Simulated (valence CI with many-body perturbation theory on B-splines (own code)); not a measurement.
# Hyperfine factors and g values of Lr⁹⁸⁺

Computed by valence CI with perturbative core correlation (CI+MBPT): three valence electrons over a frozen Dirac-Fock core [He], a basis of 11 s, 11 p, 10 d, 8 f, 5 g, 2 h functions for each j, with the one-electron correlation potential Σ1, the two-electron term Σ2, the three-electron term Σ3, Breit, model QED; selected CI, second order for the rest, scaled by the run's own slope (own B-spline code, finite nucleus).

No measured spectrum was set against this ion. As an estimate, large intervals hold to a few tenths of a per cent, small ones and those within an open d or f shell to about a per cent.

A/g_I is the dipole constant over the nuclear g factor μ/I (μ in nuclear magnetons, uniformly magnetised nucleus), B/Q the quadrupole constant per barn. Both hold the static response of the core; the bare values leave it out. Large factors of s and p1/2 electrons are usually good to 5 to 10 %; those of open d and f shells near neutrality can be off by tens of per cent, and small factors of p3/2, d and f electrons come from cancelling terms and can be off by a factor of two or in sign, in half-filled shells by more. B is blank for J = 1/2, where it vanishes, and for nearly pure S terms. Energies count from the lowest level.

Levels are named by their leading jj configuration (3d3/2^4 stands for four electrons in 3d with j = 3/2), which in mixed levels can hold well under half, so a name can repeat and another be missing. Letters in brackets count levels of one name in rising energy.

| Level | E (eV) | g | A/g_I (MHz) | A/g_I bare | B/Q (MHz/b) | B/Q bare |
| --- | --- | --- | --- | --- | --- | --- |
| (2s^2 2p1/2) J=1/2 | 0 | 0.553 | 5.36e+07 | 5.34e+07 |  |  |
| (2s 2p1/2^2) J=1/2 | 492 | 1.915 | 1.42e+08 | 1.41e+08 |  |  |
| (2s^2 2p3/2) J=3/2 | 7246 | 1.260 | 2570000 | 2620000 | 5500000 | 5510000 |
| (2s 2p1/2 2p3/2) J=3/2 [a] | 7587 | 1.572 | 3.04e+07 | 3.01e+07 | 4280000 | 4280000 |
| (2s 2p1/2 2p3/2) J=5/2 | 7627 | 1.249 | 4.08e+07 | 4.06e+07 | 5170000 | 5180000 |
| (2s 2p1/2 2p3/2) J=3/2 [b] | 7756 | 0.938 | 143000 | 344000 | 2540000 | 2540000 |
| (2s 2p1/2 2p3/2) J=1/2 | 7759 | 1.275 | -6.13e+07 | -6.06e+07 |  |  |
| (2p1/2^2 2p3/2) J=3/2 | 8253 | 1.264 | 2420000 | 2540000 | 5390000 | 5400000 |
| (2s 2p3/2^2) J=5/2 | 14856 | 1.383 | 3.07e+07 | 3.05e+07 | 309000 | 310000 |
| (2s 2p3/2^2) J=1/2 | 15035 | 1.881 | 1.44e+08 | 1.42e+08 |  |  |
| (2s 2p3/2^2) J=3/2 | 15036 | 1.134 | -2.57e+07 | -2.53e+07 | -255000 | -255000 |
| (2p1/2 2p3/2^2) J=3/2 | 15412 | 1.402 | -7850000 | -7680000 | 126000 | 126000 |
| (2p1/2 2p3/2^2) J=5/2 | 15428 | 1.119 | 1.27e+07 | 1.28e+07 | -11600 | -11600 |
| (2p1/2 2p3/2^2) J=1/2 | 15529 | 0.553 | 5.39e+07 | 5.37e+07 |  |  |
| (2p3/2^3) J=3/2 | 22743 | 1.256 | 2460000 | 2580000 | -5550000 | -5560000 |
| (2s^2 3s) J=1/2 | 24339 | 1.955 | 4.23e+07 | 4.20e+07 |  |  |
| (2s^2 3p1/2) J=1/2 | 24489 | 0.627 | 1.67e+07 | 1.66e+07 |  |  |
| (2s 2p1/2 3s) J=1/2 [a] | 24660 | 2.341 | 8.58e+07 | 8.50e+07 |  |  |
| (2s 2p1/2 3s) J=3/2 | 24693 | 1.470 | 7.98e+07 | 7.92e+07 | -201000 | -201000 |
| (2s 2p1/2 3s) J=1/2 [b] | 24756 | 0.591 | 7.34e+07 | 7.30e+07 |  |  |
| (2s 2p1/2 3p1/2) J=1/2 [a] | 24784 | 0.209 | -3740000 | -3430000 |  |  |
| (2s 2p1/2 3p1/2) J=3/2 | 24815 | 1.025 | 7.14e+07 | 7.09e+07 | -191000 | -191000 |
| (2s 2p1/2 3p1/2) J=1/2 [b] | 24912 | 1.841 | 1.46e+08 | 1.45e+08 |  |  |
| (2p1/2^2 3s) J=1/2 | 25229 | 1.958 | 4.16e+07 | 4.12e+07 |  |  |
| (2p1/2^2 3p1/2) J=1/2 | 25339 | 0.619 | 1.69e+07 | 1.69e+07 |  |  |
| (2s^2 3p3/2) J=3/2 | 26631 | 1.301 | 807000 | 828000 | 1820000 | 1820000 |
| (2s^2 3d3/2) J=3/2 | 26714 | 0.768 | 509000 | 510000 | 358000 | 359000 |
| (2s 2p1/2 3p3/2) J=3/2 [a] | 26951 | 1.376 | 6050000 | 6000000 | 1790000 | 1800000 |
| (2s 2p1/2 3p3/2) J=5/2 | 26987 | 1.272 | 3.99e+07 | 3.96e+07 | 1610000 | 1610000 |
| (2s 2p1/2 3p3/2) J=3/2 [b] | 26997 | 1.206 | 2.17e+07 | 2.16e+07 | 527000 | 528000 |
| (2s 2p1/2 3p3/2) J=1/2 | 27002 | 1.349 | -6.45e+07 | -6.39e+07 |  |  |
| (2s 2p1/2 3d3/2) J=3/2 [a] | 27020 | 0.583 | -1.01e+07 | -9990000 | 341000 | 342000 |
| (2s 2p1/2 3d3/2) J=5/2 | 27056 | 0.954 | 3.98e+07 | 3.95e+07 | 169000 | 171000 |
| (2s 2p1/2 3d3/2) J=3/2 [b] | 27076 | 1.079 | 3.72e+07 | 3.69e+07 | 225000 | 225000 |
| (2s 2p1/2 3d3/2) J=1/2 | 27082 | 0.459 | -6.51e+07 | -6.46e+07 |  |  |
| (2s^2 3d5/2) J=5/2 | 27198 | 1.171 | 294000 | 293000 | 363000 | 365000 |
| (2p1/2^2 3p3/2) J=3/2 | 27497 | 1.286 | -2230000 | -2180000 | 1680000 | 1680000 |
| (2s 2p1/2 3d5/2) J=5/2 [a] | 27509 | 1.280 | 8080000 | 7980000 | 351000 | 353000 |
| (2s 2p1/2 3d5/2) J=7/2 | 27544 | 1.187 | 2.84e+07 | 2.82e+07 | 152000 | 154000 |
| (2s 2p1/2 3d5/2) J=5/2 [b] | 27560 | 1.064 | 3560000 | 3580000 | 420000 | 422000 |

Timing: the calculation behind this took 91 s (wall time) on one thread of Arm Neoverse V1. The host was shared, so the time is rough.
